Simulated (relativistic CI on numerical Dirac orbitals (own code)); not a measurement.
**Fm LVI: q coefficients and field-shift factors**

Method of calculation: Dirac-Coulomb-Breit CI, separate exchange-only KLI orbitals for each configuration, derivatives by finite differences, unscaled Slater integrals, QED left out (own radial code, finite nucleus).

Configuration list (outside the closed core [Ar] 3d10): 4s²4p⁶4d⁹, 4s²4p⁶4d⁸4f, 4s²4p⁵4d¹⁰, 4s²4p⁵4d⁹4f, 4s4p⁶4d¹⁰, 4s4p⁶4d⁹4f, 4s²4p⁶4d⁸5s, 4s²4p⁴4d¹⁰4f. Levels of other configurations are missing.

With x = (α/α₀)² − 1 an excitation energy changes as ω = ω₀ + qx; K = 2q/ω₀ is the relative enhancement. Terms are leading LS components, so labels can repeat. The field-shift factor is F = δν/δ⟨r²⟩ for the transition from the lowest level.

Lowest level 4s²4p⁶4d⁹ ²D5/2.

```tsv
Level	ω₀ (cm⁻¹)	q (cm⁻¹)	K	F (GHz/fm²)
4s²4p⁶4d⁹ ²D3/2	683086	709900	2.08	85.3
4s²4p⁶4d⁸4f ²F°5/2	2558046	21660	0.0169	175
4s²4p⁶4d⁸4f ⁴P°3/2	2577008	33420	0.0259	176
4s²4p⁶4d⁸4f ⁴F°7/2	2584655	29680	0.023	177
4s²4p⁶4d⁸4f ²I°13/2	2610515	13760	0.0105	177
4s²4p⁶4d⁸4f ⁴G°9/2	2623187	22370	0.0171	178
4s²4p⁶4d⁸4f ²F°5/2	2625245	31820	0.0242	177
4s²4p⁶4d⁸4f ⁴H°11/2	2641136	20760	0.0157	178
4s²4p⁶4d⁸4f ²G°7/2	2666124	26730	0.0201	175
4s²4p⁶4d⁸4f ²D°3/2	2673203	27200	0.0203	178
4s²4p⁶4d⁸4f ²H°9/2	2697609	23010	0.0171	178
4s²4p⁶4d⁸4f ²P°1/2	2704596	21610	0.016	178
4s²4p⁶4d⁸4f ²F°5/2	2782853	35370	0.0254	182
```

At this charge energies of transitions that change n are usually good to better than 1 %, and those within a shell (Δn = 0) to a few per cent.
